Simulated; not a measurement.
Values are calculated unless marked as measured or tabulated.
Species: Bh IV. Configuration: [Rn] 5f14 6d4 (the NIST ground configuration). Code: a radial shooting solver on a logarithmic mesh with Libxc functionals. Model: Dirac Kohn-Sham, LDA (Slater exchange, Perdew-Wang correlation), spin-unpolarised, spherical densities, point nucleus; open shells fill j = l - 1/2 first.

X-ray form factor f0, the Fourier transform of the density (f0(0) = 104):

| sin(theta)/lambda (1/angstrom) | f0 (electrons) |
|---|---|
| 0.05 | 103.059 |
| 0.1 | 100.414 |
| 0.15 | 96.512 |
| 0.2 | 91.884 |
| 0.25 | 86.985 |
| 0.3 | 82.128 |
| 0.4 | 73.170 |
| 0.5 | 65.538 |
| 0.6 | 59.169 |
| 0.8 | 49.389 |
| 1 | 42.355 |
| 1.25 | 35.914 |
| 1.5 | 30.917 |
| 2 | 23.091 |

The run behind this took 0.33 s on one thread (processor not recorded).
